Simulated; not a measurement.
Reactions of BClH4SeSi (`[SiH3]B(Cl)[SeH]`).

Computed with an electronic-structure code on PBE0-D4/def2-TZVP structures; ΔE is electronic, products minus reactants. CBS: MP2 limit from def2 TZ/QZ plus the TZ coupled-cluster correction, frozen cores. This one scheme is used for every species. Functionals use def2-TZVPP. For Ge, Se outer-core shells are correlated without core-valence functions, which leaves a few kJ/mol of doubt a bond. Scalar relativity is left out up to krypton. Each species was taken in one conformer, which may not be the lowest.

| reaction | HF/CBS(def2) (kJ/mol) | ωB97X-V (kJ/mol) |
| --- | --- | --- |
| `[SiH3]B(Cl)[SeH]` + `B[Se][SiH2]F` → `FB(Cl)[SeH]` + `B[Se][SiH2][SiH3]` | -5 | -13 |
| `[SiH3]B(Cl)[SeH]` + `[SiH3][NH][AlH][Cl]` → `[SiH3][N]([SiH3])[AlH][Cl]` + `ClB[SeH]` | -78 | -65 |
| `[SiH3]B(Cl)[SeH]` + `[OH][GeH3]` → `[SiH3][O][GeH3]` + `ClB[SeH]` | -146 | -112 |
| `[SiH3]B(Cl)[SeH]` + `OBC(F)Cl` → `ClB(Cl)[SeH]` + `OBC(F)[SiH3]` | -127 | -119 |
| `[SiH3]B(Cl)[SeH]` + `B1CN1` → `[SiH3]N1BC1` + `ClB[SeH]` | -108 | -80 |
| `[SiH3]B(Cl)[SeH]` + `CC(=N)CF` → `CC(=N)C[SiH3]` + `FB(Cl)[SeH]` | -221 | -212 |
| `[SiH3]B(Cl)[SeH]` + `NBF` → `NB(F)[SeH]` + `[SiH3]BCl` | 25 | 35 |
| `[SiH3]B(Cl)[SeH]` + `C=C[SiH](C)O` → `C=C[SiH](C)O[SiH3]` + `ClB[SeH]` | -152 | -118 |
| `[SiH3]B(Cl)[SeH]` + `[OH][GeH]([F])[SH]` → `[OH][GeH]([F])[S][SiH3]` + `ClB[SeH]` | -82 | -73 |
| `[SiH3]B(Cl)[SeH]` + `OC(O)(O)Cl` → `OC(O)(O)[SiH3]` + `ClB(Cl)[SeH]` | -96 | -94 |

**Question.** Give the CCSD(T)/CBS values in the same order. (An estimate is asked.)

**Answer.** The program gave: -4, -66, -111, -118, -81, -215, 41, -118, -73, -97 kJ/mol.

Largest T1 diagnostic: 0.014, for `B[Se][SiH2][SiH3]`.

Wall-clock times of runs on species here (5 to 16 atoms): PBE0-D4/def2-TZVPP single point (25 runs), 0.4 to 9.5 s each on 2 to 4 threads, plus one NVIDIA H100 GPU for 2 of the runs; PBE0-D4/def2-TZVP vibrational analysis (19 runs), 11 s to 7.6 min each on 2 to 4 threads, plus one NVIDIA H100 GPU for 2 of the runs. They ran on various AMD EPYC, Arm Neoverse and Intel Xeon processors (where recorded). Some hosts and some GPUs were shared with other jobs. The program was a development build.
